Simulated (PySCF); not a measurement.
## How methods differ on the ionisation energy of Cm⁷⁷⁺

Cm⁷⁷⁺ [Ar] 3d1 (2D) → Cm⁷⁸⁺ [Ar] (1S), as a difference of total energies. All numbers are calculated (PySCF 2.14, no relativity, point nucleus, in an uncontracted even-tempered set (16 s from 27 bohr⁻², ratio 2.5; 10 p from 35 bohr⁻², ratio 2.5; 7 d from 35 bohr⁻², ratio 2.5; 4 f from 120 bohr⁻², ratio 2.7; 3 g from 180 bohr⁻², ratio 2.7)). Correlated levels: outer shells: [Ne] frozen; virtual orbitals above 40 to 60 times the deepest correlated orbital energy dropped. The calculations carry no spin-orbit coupling.

```
                method  ionisation energy (eV)
                   UHF                  9958.0
                   LDA                  9957.8
                   PBE                  9960.2
                  PBE0                  9960.0
                r2SCAN                  9961.8
    MP2 (outer shells)                  9956.0
SCS-MP2 (outer shells)                  9956.1
```

Q: Estimate what B3LYP gives.

A: 9961.0 eV, closest to r2SCAN among the rows shown.

Q: Estimate what TPSSh gives.

A: 9959.1 eV, closest to PBE0 among the rows shown.

A first-order spin-orbit estimate (lowest level to lowest level, LS coupling) adds 136.0 eV.

All relativistic terms are absent from these numbers, so their closeness to the reference says little about the methods.

First order in ζ underestimates the shift of j = l − 1/2 levels at high Z.

For comparison: 10220 ± 120 eV (theoretical estimate listed by NIST; NIST Atomic Spectra Database, ionization energies).
